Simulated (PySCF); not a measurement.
# TDDFT excited states: C4H10O3

Compound: trimethoxymethane, C4H10O3.
SMILES: `COC(OC)OC`

Method: PySCF 2.14.0, density-fitted response routines, TDDFT B3LYP/def2-SVPD, vertical, gas phase, core orbitals frozen in the response. Isolated species at its PBE0-D3(BJ)/def2-SVP geometry (one conformer only). Torsions of this conformer, `[CH3:1][O:2][CH:3]([O:4][CH3:5])[O:6][CH3:7]`: C1–O2–C3–O4 -69°, O2–C3–O4–C5 -64°, O2–C3–O6–C7 -62°.

Problem. List the vertical singlet excitations with oscillator strengths and describe the spectrum.

Solution. 

```json
{"state": "S1", "E (eV)": "7.23", "λ (nm)": "171.4", "ν̃ (cm⁻¹)": "58340", "f": "0.015", "|μ| (D)": "0.73", "main configurations (H = HOMO, L = LUMO)": "H→L (94%)"}
{"state": "S2", "E (eV)": "7.40", "λ (nm)": "167.6", "ν̃ (cm⁻¹)": "59660", "f": "0.0074", "|μ| (D)": "0.51", "main configurations (H = HOMO, L = LUMO)": "H-1→L (80%), H-2→L (9%)"}
{"state": "S3", "E (eV)": "7.50", "λ (nm)": "165.3", "ν̃ (cm⁻¹)": "60510", "f": "0.019", "|μ| (D)": "0.81", "main configurations (H = HOMO, L = LUMO)": "H-2→L (82%), H-1→L (10%)"}
{"state": "S4", "E (eV)": "7.82", "λ (nm)": "158.5", "ν̃ (cm⁻¹)": "63100", "f": "0.0013", "|μ| (D)": "0.21", "main configurations (H = HOMO, L = LUMO)": "H→L+1 (87%)"}
{"state": "S5", "E (eV)": "7.92", "λ (nm)": "156.5", "ν̃ (cm⁻¹)": "63890", "f": "0.013", "|μ| (D)": "0.67", "main configurations (H = HOMO, L = LUMO)": "H→L+2 (88%)"}
{"state": "S6", "E (eV)": "7.97", "λ (nm)": "155.5", "ν̃ (cm⁻¹)": "64310", "f": "0.0095", "|μ| (D)": "0.56", "main configurations (H = HOMO, L = LUMO)": "H-1→L+1 (78%), H-2→L+1 (9%)"}
{"state": "S7", "E (eV)": "8.10", "λ (nm)": "153.1", "ν̃ (cm⁻¹)": "65320", "f": "0.0070", "|μ| (D)": "0.48", "main configurations (H = HOMO, L = LUMO)": "H→L+3 (44%), H-2→L+1 (22%), H-1→L+2 (12%)"}
{"state": "S8", "E (eV)": "8.12", "λ (nm)": "152.8", "ν̃ (cm⁻¹)": "65460", "f": "0.0024", "|μ| (D)": "0.28", "main configurations (H = HOMO, L = LUMO)": "H-2→L+1 (49%), H-1→L+2 (32%)"}
{"state": "S9", "E (eV)": "8.16", "λ (nm)": "152.0", "ν̃ (cm⁻¹)": "65790", "f": "0.043", "|μ| (D)": "1.18", "main configurations (H = HOMO, L = LUMO)": "H-1→L+2 (45%), H→L+3 (37%), H-2→L+1 (10%)"}
{"state": "S10", "E (eV)": "8.24", "λ (nm)": "150.5", "ν̃ (cm⁻¹)": "66460", "f": "0.012", "|μ| (D)": "0.62", "main configurations (H = HOMO, L = LUMO)": "H-2→L+2 (84%)"}
```

Triplets, Tamm–Dancoff:

| state | E (eV) | λ (nm) | main configurations (H = HOMO, L = LUMO) |
| --- | --- | --- | --- |
| T1 | 7.13 | 173.9 | H→L (87%) |
| T2 | 7.29 | 170.0 | H-1→L (74%), H-2→L (13%), H→L+1 (8%) |
| T3 | 7.39 | 167.7 | H-2→L (72%), H-1→L (11%) |
| T4 | 7.76 | 159.7 | H→L+1 (79%) |

The lowest singlet lies at 7.23 eV (171 nm, vacuum ultraviolet) and is weak; its leading configuration is HOMO→LUMO (94%). The strongest level in the table is S9 at 8.16 eV (152 nm, f = 0.043). Löwdin shares by element: HOMO oxygen 70%, carbon 6% or more (atoms not listed hold the other 25%); LUMO carbon 38% or more, hydrogen 7% or more (atoms not listed hold the other 55%). The oscillator strengths of these states sum to 0.130; summed over the whole spectrum of an exact calculation they would give the number of electrons, 58 (Thomas–Reiche–Kuhn). Of the 10 states listed, 5 reach f = 0.01 and none stays under 0.0005. Orbital energies (eV): HOMO-3 -8.98, HOMO-2 -7.97, HOMO-1 -7.87, HOMO -7.68, LUMO 0.42, LUMO+1 0.91, LUMO+2 1.07. No computed singlet lies in the visible range (380 to 750 nm); the lowest, at 171 nm, stands 3.97 eV above its violet end (3.26 eV). All these states lie below the vertical ionisation energy of 9.83 eV (ΔSCF). The window holds the lowest 10 singlets.

On Arm Neoverse V1, one thread, shared host, this took 3.1 min.
